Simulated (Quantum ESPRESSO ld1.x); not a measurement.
Species: Pu1.25+. Configuration: [Rn] 5f6 7s0.75 (fractional occupations, a model configuration). All-electron calculation, scalar-relativistic Kohn-Sham, revPBE, spin-unpolarised, spherical densities, point nucleus. Program: ld1.x of Quantum ESPRESSO 7.5.

Unscreened Slater integrals over Kohn-Sham orbitals (eV).

| integral | value |
|---|---|
| F0(5f,5f) | 17.915 |
| F2(5f,5f) | 8.6407 |
| F4(5f,5f) | 5.5548 |
| F6(5f,5f) | 4.0471 |
| F0(5f,7s) | 8.2552 |
| G3(5f,7s) | 0.62228 |
| F0(5f,6p) | 15.158 |
| F2(5f,6p) | 6.8962 |
| G2(5f,6p) | 4.9646 |
| G4(5f,6p) | 3.5748 |
| F0(5f,6s) | 17.413 |
| G3(5f,6s) | 5.7035 |
| F0(7s,7s) | 6.5917 |
| F0(7s,6p) | 8.0582 |
| G1(7s,6p) | 0.83607 |
| F0(7s,6s) | 8.2555 |
| G0(7s,6s) | 0.33245 |
| F0(6p,6p) | 13.848 |
| F2(6p,6p) | 7.5581 |
| F0(6p,6s) | 15.205 |
| G1(6p,6s) | 9.3771 |
| F0(6s,6s) | 17.264 |

Derived for the open shells (J is the average intra-shell exchange parameter used in DFT+U). 5f: F4/F2 = 0.643, F6/F2 = 0.468, J = (286 F2 + 195 F4 + 250 F6)/6435 = 0.7096 eV.

Run time: the calculation behind this took 0.93 s of wall time on one thread of Intel Xeon at 2.6 GHz. The host was shared with other jobs, which can slow a run.
